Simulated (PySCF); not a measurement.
C2H6O2Si, SMILES O[SiH]1COC1. Heavy atoms are numbered as in [OH:1][SiH:2]1[CH2:3][O:4][CH2:5]1. Hydrogens are named by the atom that carries them.

Coordinates come from a PBE0-D3(BJ)/def2-SVP optimisation. The structure was generated by enumeration, and PubChem lists no compound with its InChIKey, so it may never have been made. Other conformers were not sampled.

The numbers are results of PBE/def2-TZVP (PySCF), not measurements.

ESP charges are fitted to the potential on shells at 1.4 to 2.0 van der Waals radii. Atomic charges (e), one atom of each kind:

| atom | IAO | Mulliken | ESP fit | meta-Löwdin |
|---|---|---|---|---|
| O1 (OH) | -0.77 | -0.49 | -0.62 | -0.72 |
| Si2 (SiH) | 1.08 | 0.40 | 0.46 | 0.92 |
| C3 (CH2) | -0.37 | -0.18 | -0.13 | -0.27 |
| O4 | -0.39 | -0.23 | … | -0.37 |
| H on O1 | 0.37 | 0.31 | 0.42 | 0.35 |
| H on Si2 | -0.14 | -0.05 | … | -0.11 |
| H on C3 | 0.14 | 0.09 | … | 0.11 |

Problem. What belongs in the gaps? (An estimate is asked for; the answer gives what the named calculation found.)

Solution. 
- O4, ESP fit: -0.26
- H on Si2, ESP fit: -0.11
- H on C3, ESP fit: 0.11

Problem. Give the Mayer and Wiberg (Löwdin basis) orders of the bonds. (Estimate from the structure and the level; the computed values follow.)

Solution. 
```csv
bond,Mayer,Wiberg
O1–Si2,1.23,1.71
Si2–C3,0.99,1.09
C3–O4,1.00,1.44
Si2–C5,0.99,1.09
O4–C5,1.00,1.44
```
